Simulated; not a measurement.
Results of a calculation; reference values are marked as such.
All-electron atom: Mt in [Rn] 5f14 6d7 6f2 (a chosen configuration; the ground configuration is not known). Level of theory: scalar-relativistic Kohn-Sham, PBEsol, spin-unpolarised, spherical densities, finite nucleus; Fermi nuclear charge, rms radius 6.02 fm (estimated from 0.836 A^(1/3) + 0.57 fm) (a radial shooting solver on a logarithmic mesh with Libxc functionals).

Local quantities along the radius. ELF = 1/(1 + alpha^2) is the electron localisation function; alpha = (tau - tau_W)/tau_unif compares the Pauli kinetic energy density with that of the uniform gas; -r V(r) is the screened charge that the Kohn-Sham potential presents (atomic units). tau is taken from the large components.

| r (bohr) | ELF | alpha | -r V(r) |
|---|---|---|---|
| 0.001609 | 0.999 | 0.02827 | 107.6 |
| 0.002288 | 0.998 | 0.04273 | 107.0 |
| 0.003279 | 0.995 | 0.07280 | 106.2 |
| 0.004662 | 0.981 | 0.1409 | 105.0 |
| 0.006683 | 0.905 | 0.3245 | 103.5 |
| 0.009502 | 0.617 | 0.7881 | 101.4 |
| 0.01362 | 0.340 | 1.393 | 98.63 |
| 0.01937 | 0.473 | 1.055 | 95.09 |
| 0.02776 | 0.734 | 0.6019 | 90.46 |
| 0.03947 | 0.663 | 0.7133 | 84.75 |
| 0.05657 | 0.351 | 1.359 | 77.59 |
| 0.08044 | 0.592 | 0.8307 | 69.35 |
| 0.1153 | 0.623 | 0.7781 | 59.75 |
| 0.1639 | 0.346 | 1.374 | 49.56 |
| 0.235 | 0.699 | 0.6561 | 39.03 |
| 0.3341 | 0.403 | 1.217 | 29.39 |
| 0.4789 | 0.531 | 0.9397 | 20.67 |
| 0.681 | 0.582 | 0.8477 | 13.42 |
| 0.9761 | 0.451 | 1.104 | 8.121 |
| 1.388 | 0.543 | 0.9165 | 4.926 |
| 1.989 | 0.361 | 1.331 | 3.124 |
| 2.829 | 0.117 | 2.746 | 2.185 |
| 4.054 | 0.004 | 15.80 | 1.581 |
| 5.765 | 0.004 | 15.89 | 1.298 |
| 8.263 | 0.016 | 7.941 | 1.083 |
| 11.75 | 0.021 | 6.831 | 0.8992 |
| 16.84 | 0.006 | 13.36 | 0.5289 |
| 23.95 | 0.000 | 68.74 | 0.2842 |

On this mesh the ELF has minima near r = 0.014, 0.057, 0.16, 0.40, 0.98 bohr, which separate the shells, and maxima near 0.033 (0.75), 0.097 (0.70), 0.23 (0.70), 0.57 (0.65), 1.4 (0.54).

Time and hardware: the run behind this took 0.26 s on one thread (processor not recorded).
